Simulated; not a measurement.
The numbers below are computed, except where a source is named.
Species: Og I. Configuration: [Rn] 5f14 6d10 7s2 7p6 (a chosen configuration; the ground configuration is not known). Code: a radial shooting solver on a logarithmic mesh with Libxc functionals. Model: non-relativistic Kohn-Sham, SCAN, spin-polarised, spherical densities, point nucleus; meta-GGA in the generalised Kohn-Sham scheme; relativity is left out, which matters for an element this heavy.

X-ray form factor f0, the Fourier transform of the density (f0(0) = 118):

sin(theta)/lambda (1/angstrom)  f0 (electrons)
0.05                                   116.109
0.1                                    111.326
0.15                                   105.394
0.2                                     99.534
0.25                                    94.128
0.3                                     89.128
0.4                                     79.969
0.5                                     71.876
0.6                                     64.995
0.8                                     54.298
1                                       46.156
1.25                                    38.425
1.5                                     32.948
2                                       25.361

Timing: the run behind this took 0.4 s of wall time on one thread (processor not recorded).
